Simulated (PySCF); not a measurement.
CH₂NO (SMILES [NH2+]=C=O), charge +1, singlet, geometry from GFN2-xTB; DF-MP2/aug-cc-pVDZ (PySCF).

A correct input:

The PySCF input:
```python
from pyscf import gto, scf, mp

mol = gto.M(
    atom='''
N    -1.101139    0.012625   -0.053004
C     0.146739   -0.001682    0.007063
O     1.264590   -0.014499    0.060872
H    -1.635986    0.886283   -0.051278
H    -1.653191   -0.848572   -0.107050
''',
    basis='aug-cc-pvdz',
    charge=1,
    spin=0,
    verbose=4,
)

mf = scf.RHF(mol)
mf = mf.density_fit(auxbasis='def2-universal-jkfit')
mf.kernel()

pt = mp.MP2(mf, frozen=3)
pt.kernel()
print('E(MP2) = %.10f' % pt.e_tot)
```

It converges to -168.56008 Eh.

Edit:
```diff
-pt = mp.MP2(mf, frozen=3)
+pt = mp.MP2(mf)
 pt.kernel()
+pt.frozen = 3
 print('E(MP2) = %.10f' % pt.e_tot)
```

### Question
What does the program do after this edit?

### Answer
frozen was set behind kernel(). The run ends without an error, but with the wrong result: -168.56854 Eh against -168.56008 Eh for the correct input (-5.30 kcal/mol). Signs: MP2 correlation energy -0.4855 Eh in place of -0.4771 Eh.

Edit:
```diff
-pt = mp.MP2(mf, frozen=3)
+pt = mf.MP2(frozen=3)
 pt.kernel()
```

### Question
What happens when this is run?

### Answer
frozen was passed through mf.MP2(...) on a density-fitted mean field. The run ends without an error, but with the wrong result: -168.56854 Eh against -168.56008 Eh for the correct input (-5.30 kcal/mol). Signs: MP2 correlation energy -0.4855 Eh in place of -0.4771 Eh.

Edit:
```diff
-pt = mp.MP2(mf, frozen=3)
+pt = mp.MP2(mf)
 pt.kernel()
```

### Question
What happens when this is run?

### Answer
frozen was left out, so core electrons are correlated in a valence basis. The run ends without an error, but with the wrong result: -168.56854 Eh against -168.56008 Eh for the correct input (-5.30 kcal/mol). Signs: MP2 correlation energy -0.4855 Eh in place of -0.4771 Eh.

Edit:
```diff
-pt = mp.MP2(mf, frozen=3)
+pt = mp.MP2(mf, frozen=[1, 2, 3])
 pt.kernel()
```

### Question
What happens when this is run?

### Answer
The frozen orbitals were listed from 1, but PySCF counts from 0. The run ends without an error, but with the wrong result: -168.49648 Eh against -168.56008 Eh for the correct input (39.91 kcal/mol). Signs: MP2 correlation energy -0.4135 Eh in place of -0.4771 Eh.
